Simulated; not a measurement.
Values are calculated unless marked as measured or tabulated.
Ionisation ladder of tin, from Sn VI to Sn XV. Each ion is in the ground configuration listed by NIST, and IE = E(next ion) - E(this ion). Level of theory: Dirac Kohn-Sham, PBE, spin-unpolarised, spherical densities, finite nucleus; open shells fill j = l - 1/2 first; Fermi nuclear charge, rms radius 4.6519 fm (a radial shooting solver on a logarithmic mesh with Libxc functionals).

species  configuration  E (hartree)  IE, Delta-SCF (eV)  -e(HOMO) (eV)   HOMO  <r> HOMO (bohr)  IE, NIST (eV)    kind  error (eV)
Sn VI         [Kr] 4d9  -6172.61042              95.934         86.077  4d5/2             1.04             94  theory      +1.934
Sn VII        [Kr] 4d8  -6169.08491              116.29         105.96  4d5/2             1.01            113  theory        +3.4
Sn VIII       [Kr] 4d7  -6164.81119              137.57         126.78  4d5/2            0.985            135  theory        +2.6
Sn IX         [Kr] 4d6  -6159.75564              159.70         148.50  4d5/2            0.961            156  theory        +3.7
Sn X          [Kr] 4d5  -6153.88682              182.64         171.04  4d5/2            0.938            184  theory        -1.4
Sn XI         [Kr] 4d4  -6147.17504              207.93         195.87  4d3/2            0.911            208  theory        -0.1
Sn XII        [Kr] 4d3  -6139.53371              232.53         220.11  4d3/2            0.892            232  theory        +0.5
Sn XIII       [Kr] 4d2  -6130.98829              257.84         245.07  4d3/2            0.874            258  theory        -0.2
Sn XIV        [Kr] 4d1  -6121.51269              283.84         270.73  4d3/2            0.857            282  theory        +1.8
Sn XV             [Kr]  -6111.08184              380.84         366.77  4p3/2            0.797            379  theory        +1.8

Reference values: NIST Atomic Spectra Database (exp. = measured, semi-emp. = semi-empirical, theory = theoretical value adopted there). The ionisation energy per charge of the ion left behind rises most, in proportion, at Sn XV ([Kr]), from 20.274 to 25.389 eV. Spin polarisation and multiplet splitting are left out, so open shells lie too high by an amount that depends on their filling.

Beside tabulated values, note that spin-unpolarised runs miss the spin-polarisation part of the exchange energy of open shells.

Time and hardware: 11 timed runs behind this took 0.08 to 2.6 s of wall time each (median 0.09 s), on one thread (processor not recorded).
